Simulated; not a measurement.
`C[C](=O)[InH2]` + `N=C=O` → `O=C=[N][InH2]` + acetaldehyde at 500 K and 1 bar (ligand exchange at the In–C bond).

Calculated with an electronic-structure code (gas phase, PBE0-D4/def2-TZVP geometries, no zero-point term in ΔE). CBS: MP2 limit from def2 TZ/QZ plus the TZ coupled-cluster correction, frozen cores. This one scheme is used for every species. def2 core potentials past Kr. For In outer-core shells are correlated without core-valence functions, which leaves a few kJ/mol of doubt a bond. Each species was taken in one conformer, which may not be the lowest.

| species | CCSD(T)/CBS energy (Eh) | H − E (kJ/mol) | S (J/(mol·K)) |
| --- | --- | --- | --- |
| `C[C](=O)[InH2]` | -344.04613 | 192.2 | 405.7 |
| `N=C=O` | -168.51995 | 77.7 | 264.2 |
| `O=C=[N][InH2]` | -358.93890 | 100.6 | 373.4 |
| `CC=O` | -153.66816 | 171.9 | 295.9 |

H − E and S are ideal-gas, rigid-rotor, harmonic terms from PBE0-D4/def2-TZVP, for one conformer and one mirror image of each species. 1 Eh = 2625.50 kJ/mol, R = 8.31446 J/(mol·K).

Q: By hand: ΔE, ΔH, ΔS and ΔG.

A: ΔE = (-358.93890) + (-153.66816) − (-344.04613) − (-168.51995) = -0.04098 Eh = -107.6 kJ/mol. Δ(H − E) = 100.6 + 171.9 − 192.2 − 77.7 = 2.6, so ΔH = -105.0 kJ/mol. ΔS = 373.4 + 295.9 − 405.7 − 264.2 = -0.6 J/(mol·K). ΔG = -105.0 − 500 × (-0.6)/1000 = -104.7 kJ/mol.

Q: By hand: the equilibrium constant, and the temperature at which ΔG would vanish if ΔH and ΔS stayed fixed.

A: log₁₀ K = −ΔG/(RT ln 10) = 10.9. ΔG = 0 at ΔH/ΔS = 175000 K, far beyond where these terms or the molecules hold.

The number of gas molecules stays the same, so ΔS is small and ΔH decides. A doubt of 5 kJ/mol in ΔE shifts log₁₀ K by 0.5 here. Other conformers and mirror images would add mixing entropy, several J/(mol·K) or more a flexible species. These are equilibria of isolated gas molecules and say nothing of rates. Largest T1 diagnostic: 0.018 (customary marks: 0.02 for closed shells, 0.045 for open ones).

Wall times of runs on species here (4 to 9 atoms): PBE0-D4/def2-TZVP relaxation (4 runs), 12 s to 4.1 min each; PBE0-D4/def2-TZVP vibrational analysis (4 runs), 16 s to 5.1 min each. They ran on 2 to 4 threads of various Arm Neoverse and Intel Xeon processors (where recorded). Some hosts were shared with other jobs. The program was a development build.
